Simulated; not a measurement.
`C=C=C(C)OC` + `[CH3][GeH2][SH]` → `C[S][GeH2][CH3]` + `C=C=COC`  (substitution at a C–C bond)

Gas-phase electronic energies from the program, PBE0-D4/def2-TZVP geometries. CCSD(T)/CBS adds triple-zeta CCSD(T) − MP2 to the extrapolated MP2 energy (def2 sets, frozen cores). Functionals use def2-TZVPP. B3LYP here is the variant with VWN-RPA as its local correlation; programs differ in this. For Ge outer-core shells are correlated without core-valence functions, which leaves a few kJ/mol of doubt a bond. Scalar relativity is left out up to krypton. One conformer a species, not always the lowest.

```
             level  ΔE (kJ/mol)  difference from CCSD(T)/CBS
            PBE-D4          7.7                         -3.7
         r2SCAN-D4         10.5                         -0.9
           PBE0-D4         11.0                         -0.4
           ωB97X-V         12.5                          1.1
           ωB97M-V         12.6                          1.2
              PBE0         11.8                          0.4
             B3LYP         11.9                          0.5
    MP2/def2-TZVPP         11.8                          0.4
   CCSD/def2-TZVPP         15.8                          4.4
CCSD(T)/def2-TZVPP         14.0                          2.6
       CCSD(T)/CBS         11.4                            0
```

Largest T1 diagnostic among the species: 0.013.

From PBE to PBE0 (25 % exact exchange), in def2-TZVPP and without D4, ΔE moves by +3.3 kJ/mol. In def2-TZVPP, CCSD(T) changes the Hartree–Fock value by −4.2 kJ/mol (the triples alone add −1.8 kJ/mol) and MP2 changes it by −6.4 kJ/mol.

CCSD(T)/CBS has its own doubt, a few kJ/mol and more with outer-core shells, so smaller differences from it don't rank the levels.

Wall times of runs on species here (9 to 14 atoms): PBE-D4/def2-TZVPP single point (4 runs), 1.2 to 3.1 s each on 2 to 4 threads; B97M-V/def2-TZVPP single point (2 runs), 3.4 to 7 s each on 2 to 4 threads; wB97M-V/def2-TZVPP single point (4 runs), 4.6 to 10 s each on 2 to 4 threads; CCSD(T)/def2-TZVPP single point (4 runs), 5.5 s to 9.2 min each on 2 to 4 threads, plus one NVIDIA H100 GPU for one of the runs. They ran on various AMD EPYC and Intel Xeon processors. The hosts and some GPUs were shared, so the times are rough. The program was a development build.
